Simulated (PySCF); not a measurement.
**Computed properties of Al(F)3(NH3) (AlF3H3N), SMILES N.[F][Al]([F])[F] (of its parts, which are bonded in the computed structure), neutral, multiplicity 1**

Al(F)3(NH3) (AlF₃H₃N), SMILES N.[F][Al]([F])[F] (of its parts, which are bonded in the computed structure), neutral, multiplicity 1. Geometry: B3LYP-D3(BJ)/def2-SVP. The values are those of a single conformer. All values are computed for the isolated molecule unless a solvent is named; none is compared with measurement here.

**Structure.** The optimised structure has C3v symmetry. All 18 harmonic modes at B3LYP-D3(BJ)/def2-SVP (PySCF) are real, so it is a minimum.

**Vibrations.** The strongest infrared lines (harmonic, unscaled, degenerate partners summed) lie at 927 cm⁻¹ (350 km/mol, Al 53 %, F 44 %), 1217 cm⁻¹ (211 km/mol, H 82 %, N 18 %), 3570 cm⁻¹ (138 km/mol, H 92 %, N 8 %). The softest mode is at 128 cm⁻¹ and the zero-point energy is 29.3 kcal/mol.

**Electronic structure.** B3LYP/def2-TZVP (PySCF) places the frontier levels at -10.03 and -0.92 eV, a gap of 9.11 eV, and gives a dipole moment of 6.31 D and a mean polarisability of 29.0 bohr³.

**Excitations.** TDA-PBE0/def2-SVPD (PySCF) has S1 at 8.59 eV (144 nm, f = 0.000, dark); the most intense of the 10 singlets computed lies at 8.86 eV (f = 0.17). Strengths of degenerate partners are summed. T1 (TDA) is at 8.51 eV, 0.08 eV under S1. No vertical singlet excitation falls in the visible range (under 3.1 eV).

**NMR.** GIAO shifts at PBE0/pcSseg-1 (PySCF) (non-relativistic, atoms alike by connectivity averaged): ¹H at 2.4 ppm against TMS; ¹⁹F at -205.3 ppm against CFCl3.
